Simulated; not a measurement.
## Molecular dynamics of ClF₂HSi

input.yaml

```yaml
crystal:
  periodic: [false, false, false]
  atoms:
    - { symbol: Si, position_ang: [0.035313, 0.0, 0.013895] }
    - { symbol: H, position_ang: [0.000328, 0.0, 1.483141] }
    - { symbol: Cl, position_ang: [1.933674, 0.0, -0.706223] }
    - { symbol: F, position_ang: [-0.729257, 1.291505, -0.549556] }
    - { symbol: F, position_ang: [-0.729257, -1.291505, -0.549556] }
basis:
  gaussian: { orbitals: def2-SVP }
hamiltonian:
  xc: pbe0
  dispersion: d4
md:
  timestep: 1.0
  n_steps: 250
  ensemble: nvt_langevin
  temperature: 300.0
  initial_velocities: maxwell_boltzmann
  seed: 129224
  friction: 0.001
```

Launched with:

```bash
$ dft run input.yaml --threads 1 --pin off --max-ram 2048MiB --backend cpu --events-out ev --progress --plain --runs-dir out
```

It starts from a relaxed structure.

Output, in part (step lines, the closing report, with atoms numbered from 0):

```
md step     0: t =     0.00 fs  T =   240.0 K  F+E_penalty+E_count = -25831.60885890 eV  E_kin = 0.155112 eV  (24 SCF iters)
[... lines left out ...]
Total energy: -25831.53178839 eV, -949.2912839822 hartree
Atom 0 at     0.183610    -0.491553    -0.215348 Å, force     0.578797     1.055482     0.763621 eV/Å
Atom 1 at     0.201242    -1.201715     1.024068 Å, force    -0.061251    -0.386548     0.864754 eV/Å
Atom 2 at     1.922630     0.543343    -0.419014 Å, force    -0.020130    -0.068303    -0.197355 eV/Å
Atom 3 at    -1.015928     0.549514    -0.274247 Å, force    -0.428628     0.383334    -0.020656 eV/Å
Atom 4 at    -0.053855    -1.535374    -1.353670 Å, force    -0.068788    -0.983965    -1.410364 eV/Å
Dipole moment:     0.064451    -0.114899     0.194701 e Å
```

The steps, from the saved trajectory:

| time (fs) | T (K) | potential energy less start (eV) |
| --- | --- | --- |
| 0.0 | 240 | 0.000 |
| 8.0 | 163 | 0.040 |
| 16.0 | 173 | 0.041 |
| 24.0 | 133 | 0.067 |
| 32.0 | 140 | 0.078 |
| 40.0 | 161 | 0.056 |
| 48.0 | 151 | 0.068 |
| 56.0 | 193 | 0.029 |
| 64.0 | 201 | 0.032 |
| 72.0 | 206 | 0.029 |
| 80.0 | 195 | 0.029 |
| 88.0 | 158 | 0.065 |
| 96.0 | 171 | 0.052 |
| 104.0 | 120 | 0.082 |
| 112.0 | 183 | 0.040 |
| 120.0 | 149 | 0.064 |
| 128.0 | 176 | 0.045 |
| 136.0 | 186 | 0.050 |
| 144.0 | 152 | 0.068 |
| 152.0 | 184 | 0.039 |
| 160.0 | 129 | 0.076 |
| 168.0 | 169 | 0.047 |
| 176.0 | 183 | 0.051 |
| 184.0 | 146 | 0.075 |
| 192.0 | 207 | 0.048 |
| 200.0 | 126 | 0.092 |
| 208.0 | 193 | 0.052 |
| 216.0 | 126 | 0.089 |
| 224.0 | 186 | 0.048 |
| 232.0 | 156 | 0.076 |
| 240.0 | 184 | 0.057 |
| 248.0 | 222 | 0.053 |

The run went to its last step. The mean temperature of the second half is 43 % below the set value. A run of 0.25 ps of so small a system gives no equilibrium averages.

The same pairs are bonded in the first frame and the last. Pairs count as bonded within 1.25 times the sum of covalent radii (0.12 Å more for H–H).

Last frame:

```xyz
5
Properties=species:S:1:pos:R:3
Si 0.184 -0.492 -0.215
H 0.201 -1.202 1.024
Cl 1.923 0.543 -0.419
F -1.016 0.549 -0.274
F -0.054 -1.535 -1.354
```

Run time: 6.6 min on 1 thread of Arm Neoverse V2 (shared host), peak memory 0.13 GiB.
